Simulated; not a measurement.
Values are calculated unless marked as measured or tabulated.
Species: Np I. Configuration: [Rn] 5f4 6d1 7s2 (the NIST ground configuration). Level of theory: non-relativistic Kohn-Sham, TPSS, spin-polarised, spherical densities, point nucleus; open shells are filled with parallel spins first (spin-orbit coupling, left out, can overturn this in heavy ions); meta-GGA in the generalised Kohn-Sham scheme; relativity is left out, which matters for an element this heavy (a radial shooting solver on a logarithmic mesh with Libxc functionals).

Normalised radial functions P(r) = r R(r), r in bohr:

| r | 5f down |
|---|---|
| 0.001688 | 0.0000 |
| 0.002325 | 0.0000 |
| 0.003227 | 0.0000 |
| 0.00448 | 0.0000 |
| 0.006169 | 0.0000 |
| 0.008564 | 0.0001 |
| 0.01189 | 0.0002 |
| 0.0165 | 0.0007 |
| 0.02273 | 0.0023 |
| 0.03155 | 0.0070 |
| 0.0438 | 0.0201 |
| 0.0608 | 0.0529 |
| 0.08372 | 0.1211 |
| 0.1162 | 0.2431 |
| 0.1613 | 0.3976 |
| 0.224 | 0.4881 |
| 0.3084 | 0.3689 |
| 0.4282 | -0.0339 |
| 0.5944 | -0.5685 |
| 0.8186 | -0.9147 |
| 1.136 | -0.9141 |
| 1.577 | -0.6682 |
| 2.19 | -0.3761 |
| 3.016 | -0.1643 |
| 4.186 | -0.0535 |
| 5.811 | -0.0130 |
| 8.067 | -0.0018 |
| 11.11 | -0.0001 |
| 15.42 | 0.0000 |

5f down (empty): eigenvalue -9.378 eV, 1 radial node at r = 0.419 bohr, <r> = 1.26 bohr, 90 % of the charge inside 2.02 bohr.

Timing: the run behind this took 3.8 s of wall time on one thread (processor not recorded).
